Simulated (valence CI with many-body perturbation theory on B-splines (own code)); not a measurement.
## Fl¹⁰⁸⁺: electric-dipole lines

Computed by valence CI with perturbative core correlation (CI+MBPT): four valence electrons over a frozen Dirac-Fock core [He], a basis of 11 s, 11 p, 9 d, 7 f, 5 g, 2 h, 1 i functions for each j, with the one-electron correlation potential Σ1 (screened to all orders), the two-electron term Σ2, the three-electron term Σ3, Breit, model QED; selected single and double excitations, second order for the rest (own B-spline code, finite nucleus).

No measured spectrum was set against this ion. As an estimate, large intervals hold to a few tenths of a per cent, small ones and those within an open d or f shell to about a per cent. Among the levels kept, up to 320 cm⁻¹ of a level comes from second order outside the variational space, and about a tenth of that is noise between levels of different J, which matters for small intervals. The start configuration was taken from a lighter ion of the sequence.

Lines 51 to 100 of 285 in falling wavelength, among levels below 46856 eV, chosen from the strongest by gf and those to the six lowest levels. Wavelengths and rates use the calculated energies. Electric multipoles are in the length gauge, E1 and E2 with the static RPA response of the core. Weak lines are less certain than strong ones. Lines between different terms over intervals too small for the method are left out, as are lines whose strength nearly cancels. The highest levels of a list are the least certain.

Levels are named by their leading jj configuration (3d3/2^4 stands for four electrons in 3d with j = 3/2), which in mixed levels can hold well under half, so a name can repeat and another be missing. Letters in brackets count levels of one name in rising energy.

| λ vac (Å) | Upper | Lower | A (s⁻¹) | S (a.u.) with core polarisation | S without |
| --- | --- | --- | --- | --- | --- |
| 3.199 | (2s 2p1/2^2 3p3/2) J=1 | (2s 2p1/2^2 3s) J=1 | 6.52e+13 | 3.16e-03 | 3.16e-03 |
| 1.820 | (2s 2p1/2^2 4p1/2) J=0 | (2s 2p1/2^2 3d3/2) J=1 | 2.51e+14 | 7.47e-04 | 7.47e-04 |
| 1.820 | (2s 2p1/2^2 4p1/2) J=1 | (2s 2p1/2^2 3d3/2) J=2 | 2.08e+14 | 1.85e-03 | 1.85e-03 |
| 1.819 | (2s^2 2p1/2 4p1/2) J=1 | (2s^2 2p1/2 3d3/2) J=2 | 2.09e+14 | 1.86e-03 | 1.86e-03 |
| 1.816 | (2s^2 2p1/2 4p1/2) J=0 | (2s^2 2p1/2 3d3/2) J=1 | 2.44e+14 | 7.22e-04 | 7.22e-04 |
| 1.810 | (2s 2p1/2^2 4s) J=1 | (2s 2p1/2^2 3p3/2) J=1 | 1.07e+14 | 9.35e-04 | 9.35e-04 |
| 1.805 | (2s 2p1/2^2 4s) J=1 | (2s 2p1/2^2 3p3/2) J=2 | 5.34e+14 | 4.65e-03 | 4.65e-03 |
| 1.805 | (2s^2 2p1/2 4s) J=0 | (2s^2 2p1/2 3p3/2) J=1 | 6.43e+14 | 1.87e-03 | 1.87e-03 |
| 1.804 | (2s^2 2p1/2 4s) J=1 | (2s^2 2p1/2 3p3/2) J=1 | 1.07e+14 | 9.29e-04 | 9.29e-04 |
| 1.803 | (2s 2p1/2^2 4s) J=0 | (2s 2p1/2^2 3p3/2) J=1 | 6.39e+14 | 1.85e-03 | 1.85e-03 |
| 1.803 | (2s^2 2p1/2 4s) J=1 | (2s^2 2p1/2 3p3/2) J=2 | 5.38e+14 | 4.67e-03 | 4.67e-03 |
| 1.634 | (2s 2p1/2^2 4p3/2) J=1 | (2s 2p1/2^2 3d5/2) J=2 | 8.70e+13 | 5.61e-04 | 5.61e-04 |
| 1.631 | (2s^2 2p1/2 4p3/2) J=1 | (2s^2 2p1/2 3d5/2) J=2 | 8.70e+13 | 5.59e-04 | 5.59e-04 |
| 1.631 | (2s^2 2p1/2 4p3/2) J=2 | (2s^2 2p1/2 3d5/2) J=3 | 8.05e+13 | 8.61e-04 | 8.61e-04 |
| 1.629 | (2s 2p1/2^2 4p3/2) J=2 | (2s 2p1/2^2 3d5/2) J=3 | 7.90e+13 | 8.43e-04 | 8.42e-04 |
| 1.558 | (2s 2p1/2^2 4f5/2) J=2 | (2s 2p1/2^2 3d5/2) J=2 | 1.11e+14 | 1.04e-03 | 1.04e-03 |
| 1.554 | (2s^2 2p1/2 4f5/2) J=3 | (2s^2 2p1/2 3d5/2) J=3 | 1.19e+14 | 1.54e-03 | 1.54e-03 |
| 1.553 | (2s^2 2p1/2 4f5/2) J=2 | (2s^2 2p1/2 3d5/2) J=2 | 1.16e+14 | 1.08e-03 | 1.08e-03 |
| 1.553 | (2s 2p1/2^2 4f5/2) J=3 | (2s 2p1/2^2 3d5/2) J=3 | 1.19e+14 | 1.54e-03 | 1.54e-03 |
| 1.531 | (2s 2p1/2^2 4f7/2) J=3 | (2s 2p1/2^2 3d5/2) J=2 | 1.84e+15 | 2.27e-02 | 2.27e-02 |
| 1.527 | (2s^2 2p1/2 4f7/2) J=4 | (2s^2 2p1/2 3d5/2) J=3 | 1.92e+15 | 3.04e-02 | 3.04e-02 |
| 1.527 | (2s^2 2p1/2 4f7/2) J=3 | (2s^2 2p1/2 3d5/2) J=2 | 1.83e+15 | 2.25e-02 | 2.25e-02 |
| 1.527 | (2s^2 2p1/2 4f7/2) J=3 | (2s^2 2p1/2 3d5/2) J=3 | 9.26e+13 | 1.14e-03 | 1.14e-03 |
| 1.526 | (2s 2p1/2^2 4f7/2) J=4 | (2s 2p1/2^2 3d5/2) J=3 | 1.93e+15 | 3.05e-02 | 3.05e-02 |
| 1.526 | (2s 2p1/2^2 4f7/2) J=3 | (2s 2p1/2^2 3d5/2) J=3 | 9.29e+13 | 1.14e-03 | 1.14e-03 |
| 1.463 | (2s 2p1/2^2 4d3/2) J=1 | (2s 2p1/2^2 3p3/2) J=1 | 1.52e+14 | 7.04e-04 | 7.04e-04 |
| 1.460 | (2s 2p1/2^2 4d3/2) J=2 | (2s 2p1/2^2 3p3/2) J=2 | 1.68e+14 | 1.29e-03 | 1.29e-03 |
| 1.459 | (2s^2 2p1/2 4d3/2) J=2 | (2s^2 2p1/2 3p3/2) J=2 | 1.64e+14 | 1.26e-03 | 1.26e-03 |
| 1.458 | (2s^2 2p1/2 4d3/2) J=1 | (2s^2 2p1/2 3p3/2) J=1 | 1.51e+14 | 6.94e-04 | 6.94e-04 |
| 1.426 | (2s^2 2p1/2 4f5/2) J=2 | (2s^2 2p1/2 3d3/2) J=1 | 1.75e+15 | 1.25e-02 | 1.25e-02 |
| 1.424 | (2s 2p1/2^2 4f5/2) J=3 | (2s 2p1/2^2 3d3/2) J=2 | 1.94e+15 | 1.94e-02 | 1.94e-02 |
| 1.424 | (2s 2p1/2^2 4f5/2) J=2 | (2s 2p1/2^2 3d3/2) J=1 | 1.76e+15 | 1.26e-02 | 1.26e-02 |
| 1.424 | (2s 2p1/2^2 4f5/2) J=2 | (2s 2p1/2^2 3d3/2) J=2 | 2.03e+14 | 1.45e-03 | 1.45e-03 |
| 1.422 | (2s^2 2p1/2 4f5/2) J=3 | (2s^2 2p1/2 3d3/2) J=2 | 1.96e+15 | 1.94e-02 | 1.94e-02 |
| 1.422 | (2s^2 2p1/2 4f5/2) J=2 | (2s^2 2p1/2 3d3/2) J=2 | 1.96e+14 | 1.39e-03 | 1.39e-03 |
| 1.411 | (2s 2p1/2^2 4d5/2) J=2 | (2s 2p1/2^2 3p3/2) J=1 | 5.56e+14 | 3.85e-03 | 3.85e-03 |
| 1.409 | (2s 2p1/2 2p3/2 3s) J=2 [c] | (2s 2p1/2^2 3p3/2) J=1 | 3.05e+14 | 2.11e-03 | 2.11e-03 |
| 1.409 | (2s 2p1/2^2 4d5/2) J=3 | (2s 2p1/2^2 3p3/2) J=2 | 9.59e+14 | 9.26e-03 | 9.26e-03 |
| 1.408 | (2s 2p1/2^2 4d5/2) J=2 | (2s 2p1/2^2 3p3/2) J=2 | 5.97e+13 | 4.11e-04 | 4.11e-04 |
| 1.407 | (2s^2 2p1/2 4d5/2) J=2 | (2s^2 2p1/2 3p3/2) J=1 | 8.38e+14 | 5.76e-03 | 5.76e-03 |
| 1.407 | (2s^2 2p1/2 4d5/2) J=3 | (2s^2 2p1/2 3p3/2) J=2 | 9.61e+14 | 9.24e-03 | 9.24e-03 |
| 1.406 | (2s^2 2p1/2 4d5/2) J=2 | (2s^2 2p1/2 3p3/2) J=2 | 9.40e+13 | 6.46e-04 | 6.46e-04 |
| 1.160 | (2s 2p1/2^2 4p1/2) J=1 | (2s 2p1/2^2 3s) J=0 | 2.47e+14 | 5.70e-04 | 5.70e-04 |
| 1.150 | (2s^2 2p1/2 4p1/2) J=1 | (2s^2 2p1/2 3s) J=1 | 5.08e+14 | 1.14e-03 | 1.14e-03 |
| 1.150 | (2s^2 2p1/2 4p1/2) J=1 | (2s^2 2p1/2 3s) J=0 | 2.53e+14 | 5.69e-04 | 5.69e-04 |
| 1.150 | (2s 2p1/2^2 4p1/2) J=0 | (2s 2p1/2^2 3s) J=1 | 7.47e+14 | 5.61e-04 | 5.61e-04 |
| 1.150 | (2s 2p1/2^2 4p1/2) J=1 | (2s 2p1/2^2 3s) J=1 | 5.03e+14 | 1.13e-03 | 1.13e-03 |
| 1.146 | (2s^2 2p1/2 4p1/2) J=0 | (2s^2 2p1/2 3s) J=1 | 7.47e+14 | 5.55e-04 | 5.55e-04 |
| 1.043 | (2s^2 2p3/2^2) J=2 | (2s 2p1/2^2 2p3/2) J=1 | 9.78e+12 | 2.74e-05 | 2.74e-05 |
| 1.032 | (2s^2 2p3/2^2) J=0 | (2s 2p1/2^2 2p3/2) J=1 | 2.06e+13 | 1.12e-05 | 1.12e-05 |

Time and hardware: the run behind this took 3.3 min on one thread of Intel Xeon Platinum 8375C (Ice Lake). The host was shared, so the time is rough.
